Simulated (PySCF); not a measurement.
**`COC(=O)CCCCl`, C$_{5}$H$_{9}$ClO$_{2}$**

Geometry:
```
atom   x (Å)   y (Å)   z (Å)
  C1  -2.715   0.217   0.320
  O2  -1.547   0.137  -0.479
  C3  -0.384   0.180   0.176
  O4  -0.305   0.268   1.375
  C5   0.781   0.104  -0.775
  C6   2.131   0.133  -0.080
  C7   2.466   1.457   0.575
 Cl8   2.552   2.794  -0.621
  H9  -3.561   0.282  -0.375
 H10  -2.685   1.103   0.971
 H11  -2.817  -0.676   0.955
 H12   0.659  -0.811  -1.377
 H13   0.692   0.941  -1.487
 H14   2.156  -0.636   0.710
 H15   2.918  -0.121  -0.807
 H16   1.706   1.735   1.316
 H17   3.447   1.416   1.068
```

The calculation used PySCF, quadratic response CAM-B3LYP/aug-cc-pVDZ first hyperpolarisability, Taylor convention, gas phase. Geometry: PBE0-D3(BJ)/def2-SVP.

Problem. Give the tensor of the second harmonic β(−2ω;ω,ω) at 1907 nm in the axes of these coordinates.

Solution. In au, Taylor convention; rows are the first index (the induced dipole):
|  | xx | yy | zz | xy | xz | yz |
| --- | --- | --- | --- | --- | --- | --- |
| x | -11.6 | -8.4 | +1.4 | -4.7 | -20.9 | +1.4 |
| y | -4.8 | -16.6 | +19.6 | -8.4 | +1.4 | -7.4 |
| z | -20.9 | -7.3 | +23.7 | +1.4 | +1.3 | +19.5 |

Norm of βᵢ = ⅓ Σⱼ (βᵢⱼⱼ + βⱼᵢⱼ + βⱼⱼᵢ): 19.3 au, hyper-Rayleigh value 19.9 au.

The PySCF run behind this (17 atoms in its input) took 56 s of wall time on one thread of Arm Neoverse V2, with a peak memory of 1.1 GiB. The host was shared with other jobs, which can slow a run.
